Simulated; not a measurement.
`C#C[Se][SiH3]` + `O[Si](Cl)(Cl)Cl` → `[SiH3]O[Si](Cl)(Cl)Cl` + `C#C[SeH]`  (ligand exchange at the Si–Se bond)

Program: an electronic-structure code. Geometries: PBE0-D4/def2-TZVP. ΔE: electronic, gas phase. CCSD(T)/CBS adds triple-zeta CCSD(T) − MP2 to the extrapolated MP2 energy (def2 sets, frozen cores). DFT in def2-TZVPP. For Se outer-core shells are correlated without core-valence functions, which leaves a few kJ/mol of doubt a bond. Scalar relativity is left out up to krypton. Each species was taken in one conformer, which may not be the lowest.

```
                species  PBE energy (Eh)
        `C#C[Se][SiH3]`      -2769.02010
      `O[Si](Cl)(Cl)Cl`      -1745.43085
`[SiH3]O[Si](Cl)(Cl)Cl`      -2036.01085
             `C#C[SeH]`      -2478.44938
```

Q: Work out ΔE.

A: ΔE = (-2036.01085) + (-2478.44938) − (-2769.02010) − (-1745.43085) = -0.00928 Eh = -0.25 eV. CCSD(T)/CBS gives -0.42 eV.

Largest T1 diagnostic among the species: 0.011.

In def2-TZVPP, CCSD(T) changes the Hartree–Fock value by +0.18 eV (the triples alone add +0.04 eV) and MP2 changes it by +0.22 eV. From PBE to PBE0 (25 % exact exchange), in def2-TZVPP and without D4, ΔE moves by −0.05 eV.

Wall-clock times of runs on species here: PBE0-D4/def2-TZVP vibrational analysis (3 runs), 39 s to 2.7 min each. They ran on 2 threads of AMD EPYC 7B13 or Arm Neoverse V2 (where recorded). Some shared hosts; development build.
